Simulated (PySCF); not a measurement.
Lowest empty level (eV) of eight silicon and germanium compounds: PBE beside B3LYP, computed with PySCF for isolated molecules in the bases named; differences from unrounded values. The eight are the first of their class met in an unordered collection, after screening for sound electronic states; none was chosen by its value. Each molecule has one DFT geometry for both levels.

| molecule | basis | B3LYP | PBE | difference |
|---|---|---|---|---|
| Si(F)(H)2(nPr) (C3H9FSi), SMILES CCC[SiH2]F | def2-TZVP | -0.03 | -0.69 | -0.66 |
| C2H10FNSi2, SMILES C(N[SiH2]CF)[SiH3] | def2-TZVP | 0.03 | -0.57 | -0.60 |
| CH13NSi4, SMILES [SiH3]NC[SiH2][SiH2][SiH3] | def2-TZVP | -0.48 | -1.12 | -0.64 |
| CH₆O₂Si₂, SMILES O=CO[SiH2][SiH3] | def2-TZVP | -0.64 | -1.52 | -0.88 |
| B(Cl)(OMe)(SiH3) (CH6BClOSi), SMILES B(Cl)([SiH3])OC | def2-TZVP | -1.28 | -2.02 | -0.73 |
| ClH6NOSi2, SMILES O[Si@H](Cl)N[SiH3] | def2-TZVP | -0.12 | -0.70 | -0.59 |
| GeH6O2Si, SMILES [OH][GeH]([OH])[SiH3] | def2-TZVP | -0.47 | -1.07 | -0.60 |
| C2H5ClSi2, SMILES ClC1[SiH2][SiH2]C=1 | def2-TZVP | -1.20 | -1.99 | -0.79 |

PBE lies below B3LYP in 8 and above it in 0 of the eight; the mean signed difference is -0.69 and the largest -0.88 eV.
